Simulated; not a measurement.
Ligand-field states of C2H3CuF3N⁻ (relaxed from a model of [CuF3(NCMe)]-, whose bonding it doesn't keep) at its PBE-D4/def2-SVPD geometry (relaxed as a doublet).

Cartesian coordinates in Å:
```
Cu 1.850 0.043 1.188
F 1.245 -1.695 0.958
F 3.285 0.103 2.348
F 1.400 1.741 0.592
N -2.417 -0.176 -2.673
C -1.803 -0.098 -1.678
C -1.044 0.000 -0.442
H -1.732 0.122 0.417
H -0.352 0.869 -0.450
H -0.432 -0.910 -0.260
```

CASSCF(9,5) on the Cu 3d shell in def2-SVP, averaged with equal weights over 5 doublets, then SC-NEVPT2; no spin–orbit coupling. The space holds no ligand orbitals and no second d shell, so covalent complexes are described poorly.

(1) Estimate the states' energies above the lowest.

Answers

(1) 
```json
{"state": "doublet 1", "CASSCF (cm⁻¹)": "0", "NEVPT2 (cm⁻¹)": "0"}
{"state": "doublet 2", "CASSCF (cm⁻¹)": "2011", "NEVPT2 (cm⁻¹)": "2602"}
{"state": "doublet 3", "CASSCF (cm⁻¹)": "7273", "NEVPT2 (cm⁻¹)": "8934"}
{"state": "doublet 4", "CASSCF (cm⁻¹)": "8116", "NEVPT2 (cm⁻¹)": "9857"}
{"state": "doublet 5", "CASSCF (cm⁻¹)": "8594", "NEVPT2 (cm⁻¹)": "10573"}
```
The lowest NEVPT2 state is a doublet. It took 7.5 s on 4 threads of Arm Neoverse V2 on a shared host, peak host memory 0.71 GiB.
